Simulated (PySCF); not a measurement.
This PySCF input asks for the NMR shieldings of C₆H₁₁AlN₂O; the geometry comes from GFN2-xTB.

```python
import basis_set_exchange as bse
import numpy as np
from pyscf import gto, dft
from pyscf.prop import nmr

atoms = """
C     2.729788    0.159228   -2.062064
N     1.767488    0.082584   -1.008749
C     2.119678   -0.254217    0.169255
C     1.171525   -0.344456    1.188562
C     0.329641   -0.426975    2.059111
C    -0.731143   -0.492491    2.957439
C    -2.002861   -0.386578    2.511728
O    -2.336360   -0.232213    1.255233
Al   -2.581622   -0.126302   -0.413027
N    -0.923084    0.718466   -1.213465
H     3.750926   -0.078156   -1.739173
H     2.709786    1.168711   -2.478439
H     2.434279   -0.533596   -2.852649
H     3.160532   -0.485207    0.431484
H    -0.524178   -0.638119    4.005717
H    -2.827795   -0.436558    3.221479
H    -2.690280   -1.501122   -1.114702
H    -3.601585    1.004950   -0.741963
H    -0.918918    1.674060   -0.855713
H     0.064781    0.361888   -1.109549
H    -1.109520    0.783047   -2.210986
"""
names = dict.fromkeys(["C", "N", "O", "Al", "H"], "pcSseg-1")
basis = {el: gto.basis.parse(bse.get_basis(n, elements=[el], fmt="nwchem")) for el, n in names.items()}
mol = gto.M(atom=atoms, basis=basis, charge=0, verbose=0)
mf = dft.RKS(mol, xc="PBE0")
mf.grids.level = 2
mf.grids.alignment = dft.numint.BLKSIZE   # the property module wants whole blocks of grid points
mf.conv_tol = 1e-9
mf.kernel()

calc = nmr.RKS(mf)   # GIAO
C = mf.mo_coeff
Co = C[:, mf.mo_occ > 0]
resp = mf.gen_response(singlet=True, hermi=2)
def vind(x):   # induced exchange potential for any number of trial vectors
    d = np.einsum("pi,xij,qj->xpq", C, 2 * x.reshape(-1, C.shape[1], Co.shape[1]), Co, optimize=True)
    return np.einsum("xpq,pi,qj->xij", resp(d - d.transpose(0, 2, 1)), C, Co, optimize=True).ravel()
mo1, _ = nmr.rhf.solve_mo1(calc, with_cphf=vind)
sigma = calc.kernel(mo1)
for i, s in enumerate(sigma):   # ppm
    w = np.linalg.eigvalsh((s + s.T) / 2)
    print("%2d %-2s iso %8.1f  s11 %8.1f  s22 %8.1f  s33 %8.1f" % (i, mol.atom_pure_symbol(i), w.mean(), *w))
```

Q: Give the expected output.

A: 
```
 0 C  iso    138.4  s11    116.2  s22    119.3  s33    179.7
 1 N  iso    -68.3  s11   -376.3  s22    -77.1  s33    248.7
 2 C  iso     33.7  s11    -59.6  s22     44.3  s33    116.5
 3 C  iso     86.2  s11     12.4  s22     37.3  s33    208.8
 4 C  iso     74.9  s11     -0.2  s22     17.9  s33    206.9
 5 C  iso    100.3  s11     18.7  s22    129.3  s33    152.9
 6 C  iso     10.9  s11   -105.8  s22     29.6  s33    108.9
 7 O  iso    137.4  s11      8.9  s22     69.0  s33    334.3
 8 Al iso    455.0  s11    413.1  s22    444.8  s33    507.0
 9 N  iso    219.5  s11    202.2  s22    218.6  s33    237.6
10 H  iso     28.4  s11     26.0  s22     26.7  s33     32.6
11 H  iso     27.9  s11     24.4  s22     26.9  s33     32.4
12 H  iso     27.9  s11     24.3  s22     26.8  s33     32.5
13 H  iso     24.0  s11     22.1  s22     24.3  s33     25.6
14 H  iso     26.9  s11     23.9  s22     27.8  s33     28.9
15 H  iso     24.1  s11     21.1  s22     24.8  s33     26.3
16 H  iso     27.6  s11     24.9  s22     25.6  s33     32.5
17 H  iso     27.7  s11     24.3  s22     25.9  s33     32.8
18 H  iso     29.9  s11     26.0  s22     26.4  s33     37.3
19 H  iso     21.0  s11      7.0  s22     14.7  s33     41.3
20 H  iso     30.7  s11     25.2  s22     26.7  s33     40.3
```

These numbers come from an equivalent density-fitted implementation of the same equations, which agrees with the script to about 0.01 ppm for H and up to a few tenths of a ppm for heavy atoms, so last digits may differ.

Size and cost of the density-fitted run: 232 basis functions, 120 s wall time on 1 thread of an Arm Neoverse N1, shared host; peak memory 1.1 GiB.
